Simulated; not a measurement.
Reactions of `[CH3][InH][Cl]`.

Computed with an electronic-structure code on PBE0-D4/def2-TZVP structures; ΔE is electronic, products minus reactants. CCSD(T)/CBS adds triple-zeta CCSD(T) − MP2 to the extrapolated MP2 energy (def2 sets, frozen cores). This one scheme is used for every species. Double bonds are as drawn, so ΔE can hold a change between cis and trans. Functionals use def2-TZVPP. No spin–orbit coupling; open shells (•) take unrestricted orbitals. Elements past krypton have def2 core potentials. For I, In outer-core shells are correlated without core-valence functions, which leaves a few kJ/mol of doubt a bond. Each species was taken in one conformer, which may not be the lowest.

```csv
reaction,ωB97M-V (eV),r2SCAN-D4 (eV),PBE0-D4 (eV),HF/CBS(def2) (eV),CCSD(T)/CBS(def2) (eV)
`[CH3][InH][Cl]` + `O[SiH](O)S` → `CS[SiH](O)O` + `[Cl][InH2]`,0.40,0.40,0.38,0.37,0.47
`[CH3][InH][Cl]` + `CO[SiH2]F` → `C[O][InH][CH3]` + `F[SiH2]Cl`,1.15,1.11,1.13,1.43,1.11
`[CH3][InH][Cl]` + `C/C(Cl)=C/CO` → `[CH3][InH][CH2]O` + `C/C(Cl)=C\Cl`,2.29,2.30,2.27,2.64,2.30
`[CH3][InH][Cl]` + `CC(C)C#N` → `[Cl][InH2]` + `CCC(C)C#N`,0.27,0.30,0.27,0.24,0.33
`[CH3][InH][Cl]` + `N[CH]([AlH2])[SiH3]` → `[CH3][In]([NH2])[Cl]` + `[AlH2][CH2][SiH3]`,-1.23,-1.27,-1.19,-1.29,-1.36
`[CH3][InH][Cl]` + `CN[Si](Cl)(Cl)NC` → `C[NH][InH][CH3]` + `CN[Si](Cl)(Cl)Cl`,1.04,1.03,1.05,1.27,0.98
`[CH3][InH][Cl]` + PH₃ → `[CH3][InH][PH2]` + HCl,0.88,0.87,0.80,1.09,0.85
`[CH3][InH][Cl]` + `C=C(Cl)I` → `[CH3][In]([Cl])[I]` + `C=CCl`,-2.12,-2.13,-2.14,-2.48,-2.16
`[CH3][InH][Cl]` + `F[C](F)F`• → `[CH3][In][Cl]`• + `FC(F)F`,-1.77,-1.69,-1.74,-1.57,-1.80
`[CH3][InH][Cl]` + HI → `[Cl][InH][I]` + CH₄,-1.67,-1.72,-1.71,-1.91,-1.72
```

Largest T1 diagnostic: 0.016, for `[CH3][In][Cl]`•.

Wall times of runs on species here (2 to 15 atoms): PBE0-D4/def2-TZVPP single point (30 runs), 0.2 to 16 s each on 2 to 8 threads, plus one NVIDIA H100 GPU for 3 of the runs; PBE0-D4/def2-TZVP vibrational analysis (25 runs), 1.5 s to 4.7 min each on 2 to 8 threads, plus one NVIDIA H100 GPU for 2 of the runs. They ran on various AMD EPYC, Arm Neoverse and Intel Xeon processors (where recorded). Some hosts and some GPUs were shared with other jobs. The program was a development build.
